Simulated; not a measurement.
Results at the PBE0-D4/def2-TZVP geometry: HOMO–LUMO gap (ωB97M-V/def2-TZVPP) 12.88 eV; HOMO energy (PBE/def2-TZVPP) -7.68 eV; size of the dipole moment (PBE/def2-TZVPP) 2.52 D.

Each molecule was computed in one conformer, which needn't be the lowest.

Task: Which molecule gave them?
A. `[F][Ge]([F])([Cl])[Br]`
B. `C[O][Ge]([F])([F])[F]`
C. `C[NH][Ge]([NH]C)([NH]C)[O]C`
D. `[CH3][GeH]([CH3])[C]#N`

Result: B. The others give `[F][Ge]([F])([Cl])[Br]`: 11.77, -8.18, 1.36; `C[NH][Ge]([NH]C)([NH]C)[O]C`: 10.76, -4.94, 1.22; `[CH3][GeH]([CH3])[C]#N`: 13.08, -7.76, 4.46.

Wall times of runs on species here: PBE0-D4/def2-TZVP vibrational analysis (2 runs), 35 s to 3.5 min each. They ran on 4 threads (processor not recorded). Development build of the program.
